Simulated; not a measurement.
Computed with an electronic-structure code on PBE0-D4/def2-TZVP structures; ΔE is electronic, products minus reactants. CBS: MP2 limit from def2 TZ/QZ plus the TZ coupled-cluster correction, frozen cores. Functionals use def2-TZVPP. For As, Ge outer-core shells are correlated without core-valence functions, which leaves a few kJ/mol of doubt a bond. Scalar relativity is left out up to krypton. One conformer a species, not always the lowest.

Reaction (substitution at a C–Ge bond): `C#[C][GeH2][NH2]` + `N[AsH][SiH3]` → `C#CN[AsH][SiH3]` + `[NH2][GeH3]`

| level | ΔE (kJ/mol) |
| --- | --- |
| LDA (SPW92) | 41.7 |
| ωB97M-V | 71.9 |

Problem. What does CCSD(T)/CBS give? (An estimate is asked.)

Solution. Computed: +81.9 kJ/mol. The listed levels differ from it by -40.2, -10.0 kJ/mol.

Largest T1 diagnostic among the species: 0.013.

In def2-TZVPP, CCSD(T) changes the Hartree–Fock value by +6.0 kJ/mol (the triples alone add +0.1 kJ/mol) and MP2 changes it by +7.2 kJ/mol. From PBE to PBE0 (25 % exact exchange), in def2-TZVPP and without D4, ΔE moves by +4.9 kJ/mol. Leaving LDA and LC-ωPBE aside and taking each functional with its dispersion term where it has one, the values, not all of them listed here, spread over 17.9 kJ/mol, from PBE-D4 to PBE-QIDH. LDA lies −14.8 kJ/mol from PBE without D4.

CCSD(T)/CBS has its own doubt, a few kJ/mol and more with outer-core shells, so smaller differences from it don't rank the levels.

Wall times of runs on species here (7 to 11 atoms): PBE-D4/def2-TZVPP single point (4 runs), 1.2 to 3.4 s each; LC-wPBE/def2-TZVPP single point (3 runs), 2.7 to 3.7 s each; PBE0-D4/def2-TZVP relaxation (4 runs), 9 to 49 s each; PBE0-D4/def2-TZVP vibrational analysis (4 runs), 38 s to 5.2 min each. They ran on 2 to 4 threads of various AMD EPYC and Arm Neoverse processors (where recorded). Some hosts were shared, and the program was a development build.
